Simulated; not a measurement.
Isolated molecules relaxed with PBE0-D4/def2-TZVP; ΔE leaves out vibrations. CBS: MP2 limit from def2 TZ/QZ plus the TZ coupled-cluster correction, frozen cores. This one scheme is used for every species. Each species was taken in one conformer, which may not be the lowest.

`C[Si](N)([SiH3])Cl` + `O[SiH](O)[SiH3]` → `CO[SiH](O)[SiH3]` + `N[SiH]([SiH3])Cl`  (substitution at a C–Si bond)

```csv
species,CCSD(T)/def2-TZVPP energy (Eh)
`C[Si](N)([SiH3])Cl`,-1135.45078
`O[SiH](O)[SiH3]`,-732.07333
`CO[SiH](O)[SiH3]`,-771.29328
`N[SiH]([SiH3])Cl`,-1096.19158
```

(1) Work out ΔE.

Largest T1 diagnostic among the species: 0.013.

Answers

(1) ΔE = (-771.29328) + (-1096.19158) − (-1135.45078) − (-732.07333) = 0.03925 Eh = +103.1 kJ/mol. CCSD(T)/CBS gives +106.4 kJ/mol.

At CCSD(T), def2-SVP lies −21.5 kJ/mol from the extrapolated value and def2-TZVPP −3.3 kJ/mol. Leaving LDA and LC-ωPBE aside and taking each functional with its dispersion term where it has one, the values, not all of them listed here, spread over 10.5 kJ/mol, from BLYP-D4 to r2SCAN0-D4. LDA lies +3.7 kJ/mol from PBE without D4.

Wall times of runs on species here: PBE0-D4/def2-TZVP vibrational analysis (4 runs), 72 s to 4.1 min each. They ran on 2 to 4 threads of AMD EPYC 7R13 or Intel Xeon Platinum 8488C (where recorded), plus one NVIDIA H100 GPU for one of the runs. Some shared hosts and GPUs; development build.
